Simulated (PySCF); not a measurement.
These 2 structures share the formula C8H11NO. Method: PBE0-D3(BJ)/def2-SVP geometry optimisation, gas phase (PySCF 2.14.0). One conformer each; no zero-point energy, no entropy. No frequencies were run at this level. Point groups hold within 0.08 Å.

Question: Order them by energy at this level, lowest first, and give relative energies in kcal/mol.
A. `[CH3:1][N:2]([CH3:3])[c:4]1[cH:5][cH:6][cH:7][cH:8][c:9]1[OH:10]` with C8–C9–O10–H -174°
B. `[CH2:1]=[N:2][C:3]1=[CH:4][CH:5]=[CH:6][CH2:7][C@H:8]1[O:9][CH3:10]` with C1–N2–C3–C4 50°, C7–C8–O9–C10 -165°, C3–C4–C5–C6 12°, C5–C6–C7–C8 -30°, C6–C7–C8–O9 -78°, N2–C3–C8–C7 156°

Answer: A (0.0), B (46.0).

As drawn, the lower has an aromatic ring and an O–H bond, which the higher lacks; the higher has a C=N bond and a C=C bond outside aromatic rings, which the lower lacks.

| SMILES | E (Eh) | E rel (kcal/mol) | dipole (D) | point group | A, B, C (MHz) |
| --- | --- | --- | --- | --- | --- |
| CN(C)c1ccccc1O | -440.63100 | 0.0 | 2.33 | C1 | 2213, 1134, 869.5 |
| C=NC1=CC=CC[C@H]1OC | -440.55762 | 46.0 | 1.74 | C1 | 1657, 1355, 880.7 |

Of two timed runs behind this (PBE0-D3(BJ)/def2-SVP geometry optimisation; inputs of 21 atoms), the shorter took 3.2 min of wall time and the longer 4.6 min, on one thread of Arm Neoverse V1 (where recorded). Some hosts were shared with other jobs, which can slow a run.
